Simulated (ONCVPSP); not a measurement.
**Pseudopotential generation for neptunium (Np): ONCV, PBE, fully relativistic.**

- Element: neptunium
- Generator: ONCVPSP 4.0.1
- Type: optimised norm-conserving Vanderbilt (ONCV)
- Functional: PBE
- Relativity: fully relativistic
- Frozen core: [Xe] 4f14 5d10
- Valence charge: 15
- Reference configuration: 5f4 6s2 6p6 6d1 (charge +2)
- Partial waves: 6s: rc 2.45 bohr, ncon 4, nbas 8, qcut 6.4 1/bohr, 2 projectors, debl 1.1 Ha; 6p: rc 2.55 bohr, ncon 5, nbas 8, qcut 6.5 1/bohr, 3 projectors, debl 0.9 Ha; 6d: rc 3.05 bohr, ncon 5, nbas 10, qcut 6.2 1/bohr, 3 projectors, debl 0.7 Ha; 5f: rc 1.25 bohr, ncon 5, nbas 8, qcut 9.7 1/bohr, 2 projectors, debl 1.2 Ha
- Local potential: polynomial inside 0.90 bohr (lpopt 5, dvloc0 3 Ha)
- Core correction: polynomial model core, fcfact 0.4

Open shells are filled in proportion to 2j + 1.

In the s channel the program set the typed energies aside and used -2.314, 0.050 Ha. In the p channel the program set the typed energies aside and used -1.280, 0.250, 1.150 Ha (j = l + 1/2; the other j can differ).

All-electron outer shells of the reference configuration (PBE, scalar-relativistic, ld1.x):

```tsv
shell	level (eV)	outermost node (bohr)	outermost maximum (bohr)
6s	-63.28	0.76	1.32
6p	-37.26	0.87	1.58
5f	-17.51	0.43	1.02
6d	-14.31	1.04	2.24
```

Calculated quality:

| Item | Value |
| --- | --- |
| Cutoffs needed | 121 Ha and 156 Ha (the cutoffs (Ha) at which the residual kinetic energy of the hardest occupied pseudo-wave falls to 1 and 0.1 mHa per electron) |
| Ghost test | ghosts flagged at negative energy: s at -508.7 eV, p3/2 at -195.4 eV, f7/2 at -3633.1 eV, p1/2 at -107.3 eV, d5/2 at -10.2 eV; GHOST(+) flagged for d3/2 at 2.98 eV, s at 98.9 eV, f5/2 at 126.8 eV; a true bound ghost makes a file unfit for plane-wave use |
| Configuration tests | 1 of 4 tests not solved or not reliable |
| rms error of d²Exc/dni dnj | 8.57 mHa without and 3.42 mHa with the model core |

Generation and tests took about 15 s on one core of a shared server CPU.
